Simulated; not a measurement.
Reactions of `N[SiH]1C[O][Al]1[OH]`.

Calculated with an electronic-structure code (gas phase, PBE0-D4/def2-TZVP geometries, no zero-point term in ΔE). CCSD(T)/CBS adds triple-zeta CCSD(T) − MP2 to the extrapolated MP2 energy (def2 sets, frozen cores). This one scheme is used for every species, atoms too. Functionals use def2-TZVPP. No spin–orbit coupling; open shells (•) take unrestricted orbitals. Spin–orbit coupling would lower the free atoms: a little for Al, C, O, Si. Each species was taken in one conformer, which may not be the lowest. Close contacts that the SMILES don't draw, and that count in the energies: Al···O 2.23 Å in `N[C@H]1O[Si@@H](O)[AlH]1`.

| reaction | ωB97M-V (eV) | CCSD(T)/CBS(def2) (eV) |
| --- | --- | --- |
| `N[SiH]1C[O][Al]1[OH]` → `[NH2][AlH][C](=O)O[SiH3]` | 0.96 | 1.05 |
| `N[SiH]1C[O][Al]1[OH]` + `N[SiH2][SiH3]` → `[OH][Al]1[O]C[SiH2]1` + `N[SiH2][SiH2]N` | 0.05 | 0.05 |
| `N[SiH]1C[O][Al]1[OH]` → `O[Si]1([O][AlH2])CN1` | -0.39 | -0.36 |
| `N[SiH]1C[O][Al]1[OH]` → `[OH][Al]1[NH]CO[SiH2]1` | 0.03 | 0.01 |
| `N[SiH]1C[O][Al]1[OH]` → Al• + C• + 6 H• + N• + 2 O• + Si• | 46.19 | 46.17 |
| `N[SiH]1C[O][Al]1[OH]` + H₂ → `[OH][Al]1[O]C[SiH2]1` + NH₃ | 0.23 | 0.22 |
| `N[SiH]1C[O][Al]1[OH]` → `N[C@H]1O[Si@@H](O)[AlH]1` | 1.92 | 1.98 |

Largest T1 diagnostic: 0.018, for Al•.

Wall-clock times of runs on species here: CCSD(T)/def2-TZVPP single point (10 runs), 0.1 s to 7.4 min each. They ran on 2 to 4 threads of various AMD EPYC, Arm Neoverse and Intel Xeon processors (where recorded), plus one NVIDIA H100 GPU for one of the runs. Some shared hosts and GPUs; development build.
